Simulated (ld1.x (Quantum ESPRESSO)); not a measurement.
## Logarithmic derivatives: plutonium, ultrasoft

```
Element                 : Pu (Z = 94)
Generator               : ld1.x (Quantum ESPRESSO) 7.5
Type                    : ultrasoft
Functional              : PBE
Relativity              : scalar-relativistic
Frozen core             : [Xe] 4f14 5d10
Valence charge          : 16
Reference configuration : 5f6 6s2 6p6 6d0 7s2 7p0
Partial waves           : 6s (bound): rcut 1.80, rcutus 2.05 bohr; 7s (bound): rcut 1.80, rcutus 2.05 bohr; 6p (bound): rcut 2.30, rcutus 2.75 bohr; 7p (bound, empty): rcut 2.30, rcutus 2.75 bohr; 6d (bound, empty): rcut 2.85, rcutus 3.80 bohr; 6d channel at 0.55 Ry: rcut 2.85, rcutus 3.80 bohr; 5f (bound): rcut 1.00, rcutus 1.20 bohr; 5f channel at 1.15 Ry: rcut 1.00, rcutus 1.20 bohr
Local potential         : all-electron potential smoothed inside 2.60 bohr (lloc = -1)
Core correction         : none
Augmentation charge     : built from norm-conserving waves at rcut, not smoothed further
```

The phase is arctan(r·u′/u) with u = r·R(r), unwrapped; energies in Ry, scanned from -6 to 5 Ry. A pole is an energy at which the radial function vanishes at the test radius. The pseudo phase is shifted by a multiple of π to meet the all-electron one at the reference energy, and phase errors are pseudo minus all-electron; the curves can meet again beyond the range given. Levels narrower than the energy grid can be missing from the lists of poles.

```csv
channel,radius (bohr),reference energy (Ry),"poles, all-electron","poles, pseudo",unbroken range about the reference energy with phases within 0.05 rad,phase error 1 Ry above the reference energy (rad)
s,4.11,-0.28,"0.45, 4.14",0.82,not even at the reference energy,+0.093
p,4.11,-0.07,"-1.62, 1.38","-1.72, -0.61, 1.89",not even at the reference energy,+0.109
d,4.11,-0.10,"0.21, 2.93","-4.62, 0.14, 2.17",not even at the reference energy,-0.097
f,4.11,-0.14,"-0.12, 2.00","-0.23, 1.93",not even at the reference energy,-0.281
```

An occupied level of the Bessel-basis test differs from the generator's by 0.86 Ry, so cutoffs and ghosts were not judged. Its overlap operator is not positive definite in a basis up to 400 Ry (lowest eigenvalue d -0.55), so the file is unfit for use: the generalised eigenproblem breaks down once the basis is large enough, and its test numbers describe a broken file. The potential misses its own reference levels by up to 1.4 eV, so it is not fit for use.

Phases in the d channel:

```json
{"E (Ry)": "-6.00", "all-electron": "1.471", "pseudo": "4.616"}
{"E (Ry)": "-5.48", "all-electron": "1.466", "pseudo": "4.614"}
{"E (Ry)": "-4.96", "all-electron": "1.461", "pseudo": "4.622"}
{"E (Ry)": "-4.44", "all-electron": "1.454", "pseudo": "1.417"}
{"E (Ry)": "-3.92", "all-electron": "1.446", "pseudo": "1.434"}
{"E (Ry)": "-3.40", "all-electron": "1.437", "pseudo": "1.429"}
{"E (Ry)": "-2.88", "all-electron": "1.425", "pseudo": "1.418"}
{"E (Ry)": "-2.36", "all-electron": "1.409", "pseudo": "1.402"}
{"E (Ry)": "-1.84", "all-electron": "1.386", "pseudo": "1.379"}
{"E (Ry)": "-1.32", "all-electron": "1.348", "pseudo": "1.340"}
{"E (Ry)": "-0.80", "all-electron": "1.267", "pseudo": "1.251"}
{"E (Ry)": "-0.28", "all-electron": "0.763", "pseudo": "0.463"}
{"E (Ry)": "0.24", "all-electron": "-1.590", "pseudo": "-1.641"}
{"E (Ry)": "0.76", "all-electron": "-1.860", "pseudo": "-1.915"}
{"E (Ry)": "1.28", "all-electron": "-2.818", "pseudo": "-3.675"}
{"E (Ry)": "1.80", "all-electron": "-4.401", "pseudo": "-4.592"}
{"E (Ry)": "2.32", "all-electron": "-4.616", "pseudo": "-4.745"}
{"E (Ry)": "2.84", "all-electron": "-4.701", "pseudo": "-4.853"}
{"E (Ry)": "3.36", "all-electron": "-4.761", "pseudo": "-5.027"}
{"E (Ry)": "3.88", "all-electron": "-4.831", "pseudo": "-5.723"}
{"E (Ry)": "4.40", "all-electron": "-4.974", "pseudo": "-7.276"}
{"E (Ry)": "4.92", "all-electron": "-6.028", "pseudo": "-7.596"}
```

Cost: the calculation behind this took 2.6 s of wall time on one thread (processor not recorded).
